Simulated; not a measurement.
Ts I, 117 electrons, occupied as [Rn] 5f14 6d10 7s1.5 7p5 7d0.5 (fractional occupations, a model configuration).

Calculated with a radial shooting solver on a logarithmic mesh with Libxc functionals: scalar-relativistic Kohn-Sham, BLYP, spin-polarised, spherical densities, finite nucleus; open shells are filled with parallel spins first (spin-orbit coupling, left out, can overturn this in heavy ions); Fermi nuclear charge, rms radius 6.13 fm (estimated from 0.836 A^(1/3) + 0.57 fm).

Energy parts (eV):
| part | energy |
|---|---|
| total | -1439210.31 |
| kinetic | 1989136.85 |
| electron-nucleus | -3910114.91 |
| Hartree | 502042.00 |
| exchange-correlation | -20274.26 |

Orbitals (lengths in bohr, moments of r in powers of bohr; r(max) is where P^2 peaks; r(90%) holds 90 % of the orbital's charge):
| orbital | occ. | eigenvalue (eV) | r(90%) | r(max) | <r> | <1/r> |
|---|---|---|---|---|---|---|
| 1s up | 1 | -217294.6 | 0.0173 | 0.004617 | 0.008966 | 211.7 |
| 1s down | 1 | -217294.6 | 0.0173 | 0.004617 | 0.008966 | 211.7 |
| 2s up | 1 | -45281.07 | 0.0601 | 0.03127 | 0.03774 | 49.91 |
| 2s down | 1 | -45281.06 | 0.0601 | 0.03127 | 0.03774 | 49.91 |
| 2p up | 3 | -32828.55 | 0.0647 | 0.02996 | 0.03920 | 33.38 |
| 2p down | 3 | -32828.53 | 0.0647 | 0.02996 | 0.03920 | 33.38 |
| 3s up | 1 | -12282.11 | 0.147 | 0.09150 | 0.09922 | 17.51 |
| 3s down | 1 | -12282.09 | 0.147 | 0.09150 | 0.09922 | 17.51 |
| 3p up | 3 | -8981.830 | 0.166 | 0.1018 | 0.1105 | 13.09 |
| 3p down | 3 | -8981.813 | 0.166 | 0.1018 | 0.1105 | 13.09 |
| 3d up | 5 | -7166.030 | 0.159 | 0.08482 | 0.1026 | 11.66 |
| 3d down | 5 | -7166.014 | 0.159 | 0.08482 | 0.1026 | 11.66 |
| 4s up | 1 | -3601.768 | 0.303 | 0.2033 | 0.2115 | 7.610 |
| 4s down | 1 | -3601.746 | 0.303 | 0.2033 | 0.2115 | 7.610 |
| 4p up | 3 | -2536.391 | 0.348 | 0.2319 | 0.2416 | 5.985 |
| 4p down | 3 | -2536.367 | 0.348 | 0.2319 | 0.2416 | 5.985 |
| 4d up | 5 | -1847.274 | 0.367 | 0.2351 | 0.2499 | 5.322 |
| 4d down | 5 | -1847.248 | 0.367 | 0.2351 | 0.2499 | 5.322 |
| 4f up | 7 | -1232.137 | 0.358 | 0.1973 | 0.2361 | 4.944 |
| 4f down | 7 | -1232.112 | 0.358 | 0.1973 | 0.2361 | 4.944 |
| 5s up | 1 | -988.5898 | 0.582 | 0.4030 | 0.4141 | 3.623 |
| 5s down | 1 | -988.5512 | 0.582 | 0.4030 | 0.4141 | 3.623 |
| 5p up | 3 | -629.6008 | 0.685 | 0.4683 | 0.4853 | 2.892 |
| 5p down | 3 | -629.5613 | 0.685 | 0.4683 | 0.4853 | 2.892 |
| 5d up | 5 | -373.9736 | 0.781 | 0.5136 | 0.5439 | 2.477 |
| 5d down | 5 | -373.9235 | 0.781 | 0.5136 | 0.5439 | 2.478 |
| 5f up | 7 | -143.5311 | 0.931 | 0.5554 | 0.6251 | 2.067 |
| 5f down | 7 | -143.4681 | 0.931 | 0.5554 | 0.6251 | 2.067 |
| 6s up | 1 | -209.5854 | 1.15 | 0.7830 | 0.8214 | 1.695 |
| 6s down | 1 | -209.4950 | 1.15 | 0.7830 | 0.8213 | 1.695 |
| 6p up | 3 | -106.5262 | 1.45 | 0.9536 | 1.024 | 1.298 |
| 6p down | 3 | -106.4032 | 1.44 | 0.9536 | 1.023 | 1.299 |
| 6d up | 5 | -34.5625 | 1.96 | 1.179 | 1.346 | 0.9631 |
| 6d down | 5 | -34.2462 | 1.95 | 1.177 | 1.342 | 0.9667 |
| 7s up | 1 | -27.8149 | 2.64 | 1.670 | 1.855 | 0.6987 |
| 7s down | 0.5 | -27.1581 | 2.64 | 1.665 | 1.851 | 0.7011 |
| 7p up | 3 | -8.7103 | 4.01 | 2.322 | 2.731 | 0.4612 |
| 7p down | 2 | -8.0556 | 4.09 | 2.330 | 2.767 | 0.4560 |
| 7d up | 0.5 | -0.3489 | 18.5 | 8.654 | 11.08 | 0.1220 |

The highest occupied level is 7d up at -0.349 eV. Spin moment in Bohr magnetons: 2. The spin density at the nucleus is 2451 e/bohr^3 (1s 4, 2s 4, 3s 2, 4s 0, 5s 2, 6s -1, 7s 2439). The electron density at the nucleus is 6.52e+07 e/bohr^3 (large components only).

Time and hardware: the calculation behind this took 0.45 s (wall time) on one thread (processor not recorded).
